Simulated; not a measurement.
C8H14MnO6⁻, that is trans-Mn(MeOH)2(malonaldehydate)2 with one electron more, relaxed as a quintet with UKS r2SCAN-D4/def2-SVP, starting from the r2SCAN-D4/def2-SVP geometry of the neutral sextet. Force threshold 0.03 eV/Å.

The relaxed charge -1 quintet is spin-contaminated (final ⟨S²⟩ up to 6.88, 6.00 for a pure state). The highest occupied level of the relaxed charge -1 quintet lies above zero (up to 1.51 eV). It is a level of β spin, whose loss leaves a sextet; that state wasn't run at this geometry and level. The electron is either unbound and held by the finite basis, or the level is raised by self-interaction error. The relaxation made no stability test and no search for a lower SCF solution. No other spin state of charge -1 was run. The name describes the sextet; other states may take another shape.

Start:

| atom | x (Å) | y (Å) | z (Å) |
| --- | --- | --- | --- |
| Mn1 | 0.1744 | -0.1622 | 0.0447 |
| O2 | 1.6924 | 1.4573 | -0.2876 |
| C3 | 2.0805 | 2.2894 | 0.8022 |
| H4 | 1.3671 | 1.9979 | -1.0222 |
| H5 | 2.9791 | 2.8770 | 0.5489 |
| H6 | 2.3075 | 1.6164 | 1.6387 |
| H7 | 1.2648 | 2.9662 | 1.1087 |
| O8 | -1.7206 | -1.3494 | 0.2655 |
| C9 | -2.3275 | -1.9426 | -0.8788 |
| H10 | -2.3640 | -0.8041 | 0.7406 |
| H11 | -3.0664 | -2.7061 | -0.5818 |
| H12 | -1.5173 | -2.4190 | -1.4455 |
| H13 | -2.8106 | -1.1875 | -1.5216 |
| O14 | 1.3893 | -0.7465 | 1.6543 |
| C15 | 2.1470 | -1.7553 | 1.6959 |
| C16 | 2.3519 | -2.7147 | 0.6877 |
| C17 | 1.7209 | -2.6898 | -0.5694 |
| O18 | 0.8959 | -1.8361 | -0.9983 |
| H19 | 2.7199 | -1.9071 | 2.6394 |
| H20 | 3.0470 | -3.5325 | 0.8943 |
| H21 | 1.9831 | -3.5200 | -1.2648 |
| O22 | -0.6456 | 0.8193 | -1.6888 |
| C23 | -1.5269 | 1.7209 | -1.7138 |
| C24 | -2.1333 | 2.3591 | -0.6138 |
| C25 | -1.8410 | 2.0746 | 0.7350 |
| O26 | -1.0339 | 1.2149 | 1.1814 |
| H27 | -1.8642 | 2.0634 | -2.7201 |
| H28 | -2.8749 | 3.1355 | -0.8206 |
| H29 | -2.3946 | 2.6811 | 1.4898 |

**Question.** Estimate the energy that the relaxation releases and the steps that it takes.

**Answer.** 10.4 kcal/mol, in 23 steps; 94 s on 2 threads of AMD EPYC 7R13 on a shared host and a share (18 GiB) of an NVIDIA H100 80GB HBM3. No frequencies were taken in this run, so the end may be a saddle point.

**Question.** Does the start keep its bonding?

**Answer.** By distances, no bond broke or formed. The bond that changes most is Mn1–O2, from 2.24 to 2.41 Å (atoms count from 1). A close non-bonded pair moves further: H4–O22, from 2.43 to 1.65 Å.

**Question.** Predict the relaxed structure.

**Answer.** 
```xyz
29

Mn    0.202   -0.185    0.291
O     1.916    1.311   -0.494
C     2.006    2.411    0.383
H     1.116    1.433   -1.082
H     2.373    3.323   -0.134
H     2.727    2.159    1.177
H     1.038    2.632    0.868
O    -1.983   -1.029    0.075
C    -2.229   -1.615   -1.189
H    -2.360   -0.123    0.075
H    -3.315   -1.701   -1.391
H    -1.792   -2.625   -1.174
H    -1.741   -1.043   -1.997
O     1.402   -0.892    1.893
C     2.197   -1.870    1.865
C     2.370   -2.809    0.826
C     1.683   -2.760   -0.401
O     0.829   -1.905   -0.771
H     2.843   -2.022    2.767
H     3.100   -3.612    0.975
H     1.936   -3.569   -1.133
O    -0.421    0.940   -1.436
C    -1.500    1.695   -1.407
C    -2.209    2.070   -0.250
C    -1.843    1.800    1.091
O    -0.784    1.145    1.475
H    -1.909    2.018   -2.388
H    -3.126    2.655   -0.402
H    -2.526    2.169    1.888
```
Bond lengths: 6 × C–O 1.26 to 1.42 Å; 6 × Mn–O 2.04 to 2.41 Å; 4 × C–C 1.41 to 1.42 Å; 12 × C–H 1.10 to 1.12 Å; 2 × H–O 0.98 to 1.00 Å.
